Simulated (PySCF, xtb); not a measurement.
oxalic acid (C2H2O4), SMILES O=C(O)C(=O)O.

xtb with GFN2-xTB at its own geometry gives an orbital gap of 3.26 eV and a dipole moment of 0.02 D.

Coordinates come from a PBE0-D3(BJ)/def2-SVP optimisation. The values are those of a single conformer.

### Question
What does PBE/def2-TZVP (PySCF) give? (Estimate from the structure and the level; the computed values follow.)

### Answer
gap 3.53 eV (levels -6.53 and -3.00 eV), dipole 0.00 D.
